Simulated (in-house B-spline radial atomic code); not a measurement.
A run on Li (an excited or competing configuration) that did not converge. Method: scalar-relativistic (X2C) wB97X, spin-polarised, spherical fractional occupations, Fermi nucleus of rms radius 2.444 fm; computed with an all-electron radial atomic-structure program (B-spline basis).

Command:
```bash
python run_scf.py task.json out
```
Settings (nuclear radius in fm, mass in u):
```
Z                3
configuration    [He] 3d1
hamiltonian      x2c
method           wb97x
spin_polarised   True
nucleus          fermi
rms_radius       2.444
atomic_mass      7.016
speed_of_light   137.035999084
```

First and last ten iterations of the last attempt (damped for 15 steps, keeping 80 % of the old Fock matrix, then DIIS):
```
 iter        energy (Eh)    residual
    1          -7.169929    6.51e-02
    2          -7.314810    9.48e-03
    3          -7.316424    7.51e-03
    4          -7.317117    5.96e-03
    5          -7.317403    4.73e-03
    6          -7.317593    3.75e-03
    7          -7.317868    2.98e-03
    8          -7.317774    2.37e-03
    9          -7.318044    2.13e-03
   10          -7.317791    2.56e-03
  111          -7.318345    1.32e-03
  112          -7.318342    1.31e-03
  113          -7.318345    1.36e-03
  114          -7.318323    1.50e-03
  115          -7.318334    1.64e-03
  116          -7.318215    2.42e-03
  117          -7.318230    2.64e-03
  118          -7.318282    2.43e-03
  119          -7.318309    2.36e-03
  120          -7.318353    2.41e-03
 not converged after 120 iterations
```

The smallest residual met was 5.4e-04; the threshold is about 1e-07. No energy from this run should be used. Cost of the run: 9.2 s on 1 thread of Intel(R) Xeon(R) Platinum 8259CL CPU @ 2.50GHz, with other jobs on the host.
